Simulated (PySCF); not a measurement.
**CI₃⁺, singlet: computed properties**

These are results of PySCF, B3LYP, basis C def2-SVP, I def2-SVP with ECP28 (scalar-relativistic core potentials, no spin–orbit coupling, density fitting), not measurements.

The structure is a minimum.

- Point group: D3h
- Bond lengths: C–I 2.052 Å (×3)
- Bond angles: I–C–I 120.0° (×3)
- Rotational symmetry number: 6
- Lowest empty level: -9.20 eV
- Zero-point energy: 13.7 kJ/mol
- Highest occupied level: -12.10 eV
- Enthalpy at 298.15 K above 0 K: 16.41 kJ/mol
- Heat capacity Cp at 298.15 K: 69.9 J/(mol K)
- Principal polarisabilities: 44.8, 120.0, 120.0 bohr³
- Entropy at 298.15 K and 1 bar: 344.3 J/(mol K)
- Dipole moment about the centre of mass: 0.00 D
- Rotational constants: 0.02103, 0.02103, 0.01052 cm⁻¹
- Principal quadrupole moments (Buckingham, traceless) about the centre of mass: -16.39, 8.19, 8.19 D Å

Harmonic modes (masses in u: C 12.000, I 126.904):
| symmetry | ω (cm⁻¹) | IR (km/mol, summed over degenerate members) | μ (u) |
| --- | --- | --- | --- |
| e' | 122 | 0.0 | 108.51 |
| a1' | 215 | 0.0 | 126.90 |
| a2'' | 358 | 10.9 | 12.34 |
| e' | 736 | 345 | 12.55 |

In D3h the vibrations span 2e' + a1' + a2''. The a1' mode carries no infrared intensity, as symmetry demands.

Charges (e):
| atom | Mulliken | Löwdin | polar tensor | Mayer order to C1 |
| --- | --- | --- | --- | --- |
| C1 | -0.47 | -0.49 | 0.86 | – |
| I2,3,4 | 0.49 | 0.50 | 0.05 | 1.25 |

Mulliken populations on C1: s 3.45, p 2.98, d 0.03.

Outer orbital energies (eV). occupied: -16.66, -16.66, -15.20, -12.95, -12.95, -12.75, -12.75, -12.10; empty: -9.20, -7.79, -5.54, -5.54.

Counting electrons, carbon keeps none of its valence electrons outside its bonds, so the VSEPR class is AX3 and the expected shape is trigonal planar (D3h), as computed.

Other isomers or separated fragments may lie lower.

The final relaxation and frequency run took roughly 60 core-seconds on a shared host.
